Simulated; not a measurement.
Results of a calculation; reference values are marked as such.
Valence configurations of Rn III. Code: a radial shooting solver on a logarithmic mesh with Libxc functionals. Model: Dirac Kohn-Sham, PBE, spin-unpolarised, spherical densities, finite nucleus; open shells fill j = l - 1/2 first; Fermi nuclear charge, rms radius 5.6915 fm. Energies are relative to [Hg] 6p4; eigenvalues in eV.

valence,E (eV),e(4f5/2),e(4f7/2),e(5d3/2),e(5d5/2),e(6p1/2)
[Hg] 6p4,0.000,-239.07,-232.03,-67.895,-63.459,-27.829
[Xe] 4f14 5d10 6s1.5 6p4.5,8.276,-240.10,-233.05,-68.822,-64.373,-28.328
[Xe] 4f14 5d10 6s1 6p5,16.632,-241.11,-234.06,-69.735,-65.274,-28.817
[Xe] 4f14 5d9 6s2 6p5,41.818,-246.43,-239.38,-73.281,-68.691,-29.780
[Xe] 4f14 5d9 6s1 6p6,59.404,-248.41,-241.36,-75.048,-70.433,-30.717
[Xe] 4f13.5 5d10 6s2 6p4.5,106.90,-250.55,-243.42,-71.857,-67.236,-28.940
[Xe] 4f13.5 5d9 6s1.5 6p6,160.69,-258.97,-251.83,-78.141,-73.354,-31.334
[Xe] 4f13 5d10 6s1 6p6,236.90,-264.16,-256.94,-77.648,-72.817,-30.992
[Xe] 4f13 5d9 6s2 6p6,266.81,-269.68,-262.45,-81.284,-76.323,-31.952
[Xe] 4f12 5d10 6s2 6p6,459.66,-285.82,-278.42,-83.975,-78.796,-32.228

NIST lists [Hg] 6p4 as the ground configuration; this level of theory agrees among the configurations tried. The energies are those of spherical spin-averaged densities, not of single terms.

Time and hardware: 10 timed runs behind this took 0.15 to 0.17 s of wall time each (median 0.16 s), on one thread (processor not recorded).
